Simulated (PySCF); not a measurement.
hydrogen atom (H), doublet. Base run: R2SCAN/6-31G** (PySCF).

The PySCF input:
```python
from pyscf import gto, scf, dft

mol = gto.M(
    atom='''
H     0.00000000    0.00000000    0.00000000
''',
    basis='6-31g**',
    spin=1,
    verbose=4,
)

mf = dft.UKS(mol)
mf.xc = 'r2scan'
mf.kernel()
mf.analyze()
```

Each row names what was changed in the base input (with any setting that the change needs).

```csv
change,ΔE vs base (kcal/mol),<S^2>,SCF cycles
base,0.000,0.750,4
charge = -1; multiplicity = 1,27.05,0.000,11
reference = restricted open-shell,0.000,0.750,4
```

Open shells are given as the SCF converged; they aren't shown to be the lowest states, and a large step between rows can be another state.

All states are at the same geometry, so the differences are vertical. Another spin state of an ion may lie lower. Anions depend strongly on diffuse functions, and one that lies above the neutral species isn't bound at this level. A row whose <S^2> is well above S(S+1) is a mixture of spin states.
